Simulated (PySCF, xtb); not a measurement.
C₃H₃F₃, SMILES F/C=C\C(F)F.

GFN2-xTB in xtb at its own geometry gives an orbital gap of 5.21 eV and a dipole moment of 2.78 D.

The structure is a stationary point at PBE0-D3(BJ)/def2-SVP. The values are those of a single conformer.

Task: What does PBE/def2-TZVP (PySCF) give? (The exact figures need the calculation; the answer reports its results.)

Result: gap 5.45 eV (levels -6.97 and -1.52 eV), dipole 2.08 D.
